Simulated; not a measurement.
## Nudged elastic band run: FH$_{4}$MgOSi, charge +1

Input file:

```yaml
crystal:
  periodic: [false, false, false]
  atoms:
    - { symbol: O, position_ang: [-0.855011, 0.10508, -0.363605] }
    - { symbol: Si, position_ang: [0.457051, 0.605691, 0.863628] }
    - { symbol: Mg, position_ang: [1.674403, -1.484505, -0.103235] }
    - { symbol: F, position_ang: [0.339457, -1.790324, -1.331379] }
    - { symbol: H, position_ang: [-1.590426, 0.652048, -0.715829] }
    - { symbol: H, position_ang: [-0.559308, -0.71687, -0.959919] }
    - { symbol: H, position_ang: [0.812609, 1.998655, 0.444672] }
    - { symbol: H, position_ang: [-0.278785, 0.630224, 2.165657] }
total_charge: 1
basis:
  gaussian: { orbitals: def2-SVP }
hamiltonian:
  xc: blyp
  dispersion: d4
neb:
  order_check: false
  images: 5
  f_tol: 0.2
  max_iterations: 60
  initial_path: idpp
  final_atoms:
    - { symbol: O, position_ang: [-0.77982797, 0.20025988, -0.47380303] }
    - { symbol: Si, position_ang: [0.47519504, 0.62986159, 0.83567862] }
    - { symbol: Mg, position_ang: [1.70561498, -1.44345338, -0.15054047] }
    - { symbol: F, position_ang: [0.33292483, -1.79915854, -1.32210745] }
    - { symbol: H, position_ang: [-0.5355639, -0.68731008, -0.99402382] }
    - { symbol: H, position_ang: [-1.71609559, 0.49109666, -0.52952764] }
    - { symbol: H, position_ang: [0.82757268, 2.05007963, 0.52541681] }
    - { symbol: H, position_ang: [-0.30983007, 0.55862324, 2.10889696] }
```

Command:

```bash
$ dft run input.yaml --threads 1 --pin off --max-ram 2048MiB --backend cpu --events-out ev --progress --plain --runs-dir out
```

Output, in part (warnings, iteration lines, the closing report on the highest movable image, with atoms numbered from 0):

```
NEB end point (image 0): max|allowed force component| = 4.011e-3 eV/Å (the criterion of neb.relax_end_points is 4.000e-2)
NEB end point (image 6): max|allowed force component| = 1.192e-2 eV/Å (the criterion of neb.relax_end_points is 4.000e-2)
NEB iter   1: max|band force component| = 1.707e0 eV/Å  barrier→ = 0.7645 eV  barrier← = 0.7644 eV  Δτ_max = 0.1937 Å  (198 SCF iters)
NEB iter   2: max|band force component| = 6.974e-1 eV/Å  barrier→ = 0.4243 eV  barrier← = 0.4242 eV  Δτ_max = 0.1138 Å  (174 SCF iters)
NEB iter   3: max|band force component| = 3.072e-1 eV/Å  barrier→ = 0.4041 eV  barrier← = 0.4041 eV  CI = image 3  Δτ_max = 0.0836 Å  (149 SCF iters)
NEB iter   4: max|band force component| = 3.531e-1 eV/Å  barrier→ = 0.3870 eV  barrier← = 0.3870 eV  CI = image 3  Δτ_max = 0.0421 Å  (144 SCF iters)
NEB iter   5: max|band force component| = 2.017e-1 eV/Å  barrier→ = 0.3818 eV  barrier← = 0.3818 eV  CI = image 3  Δτ_max = 0.0422 Å  (147 SCF iters)
NEB iter   6: max|band force component| = 9.449e-2 eV/Å  barrier→ = 0.3793 eV  barrier← = 0.3793 eV  CI = image 3  Δτ_max = 0.0000 Å  (300 SCF iters)
Total energy: -18137.22593649 eV, -666.5307593128 hartree
Atom 0 at    -1.062391     0.205806    -0.226111 Å, force    -0.031644    -0.047881    -0.068247 eV/Å
Atom 1 at     0.498526     0.576666     0.903847 Å, force     0.002460    -0.026236    -0.030439 eV/Å
Atom 2 at     1.868034    -1.124832    -0.511554 Å, force    -0.023109    -0.005339    -0.016701 eV/Å
Atom 3 at     0.600755    -1.629245    -1.665306 Å, force     0.044123    -0.005874     0.012169 eV/Å
Atom 4 at    -0.924405     0.399557    -1.187805 Å, force    -0.009701    -0.010697     0.094624 eV/Å
Atom 5 at    -1.349411    -0.742406    -0.225664 Å, force     0.028905     0.090660     0.008195 eV/Å
Atom 6 at     0.518604     2.059610     0.697909 Å, force    -0.003604     0.004977    -0.001649 eV/Å
Atom 7 at    -0.149724     0.254843     2.214673 Å, force    -0.007430     0.000390     0.002048 eV/Å
Dipole moment:     0.628161     0.001847     0.276371 e Å
```

It converged. The threshold of 0.2 eV/Å is loose, so the images may lie well off the minimum-energy path. The order of the stationary point at the top wasn't checked. Limits of this set-up: the dipole of an ion depends on the origin.

Final band (atoms are numbered from 1 in the order of the input):

| image | path coordinate (Å) | energy (eV) | dihedral H6–O1–Si2–H8 (°) |
| --- | --- | --- | --- |
| 0 | 0.00 | 0.00 | -128 |
| 1 | 0.61 | 0.05 | -114 |
| 2 | 1.22 | 0.27 | -92 |
| 3 | 1.83 | 0.38 | -65 |
| 4 | 2.43 | 0.27 | -41 |
| 5 | 3.04 | 0.05 | -6 |
| 6 | 3.65 | 0.00 | 41 |

The run took 100 s on 1 thread of Arm Neoverse V1, with other jobs on the host, peak memory 0.26 GiB.
